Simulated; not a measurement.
`C[C](=S)[ZnH]` + NH₃ → `CC(N)=S` + `[ZnH2]`  (substitution at a C–Zn bond)

Program: an electronic-structure code. Geometries: PBE0-D4/def2-TZVP. ΔE: electronic, gas phase. CBS: MP2 limit from def2 TZ/QZ plus the TZ coupled-cluster correction, frozen cores. This one scheme is used for every species. DFT in def2-TZVPP. Scalar relativity is left out up to krypton. Each species was taken in one conformer, which may not be the lowest.

Is it downhill or uphill in electronic energy at CCSD(T)/CBS, and by how much? (An estimate is asked.)

The program gave: Downhill: ΔE = -2.7 kcal/mol.

What do these levels give: LDA (SPW92), revPBE-D4, BHLYP-D4, r2SCAN0, RPA@PBE/def2-TZVPP, MP2/CBS(def2)? (Estimate.)

The calculation gave: LDA (SPW92) -10.4, revPBE-D4 -8.1, BHLYP-D4 -8.1, r2SCAN0 -8.0, RPA@PBE/def2-TZVPP -4.1, MP2/CBS(def2) -2.8 kcal/mol.

Largest T1 diagnostic among the species: 0.019.

From BLYP to BHLYP (50 % exact exchange), in def2-TZVPP and without D4, ΔE moves by −1.8 kcal/mol. Leaving LDA and LC-ωPBE aside and taking each functional with its dispersion term where it has one, the values, not all of them listed here, spread over 3.2 kcal/mol, from B97M-V to B2PLYP. LDA lies −3.1 kcal/mol from PBE without D4.

Wall-clock times of runs on species here (3 to 9 atoms): revPBE-D4/def2-TZVPP single point (4 runs), 0.56 to 2.1 s each; PBE0-D4/def2-TZVP vibrational analysis (4 runs), 7.5 s to 1.7 min each. They ran on 2 to 4 threads of various AMD EPYC and Arm Neoverse processors (where recorded). Some hosts were shared, so the times are rough. The program was a development build.
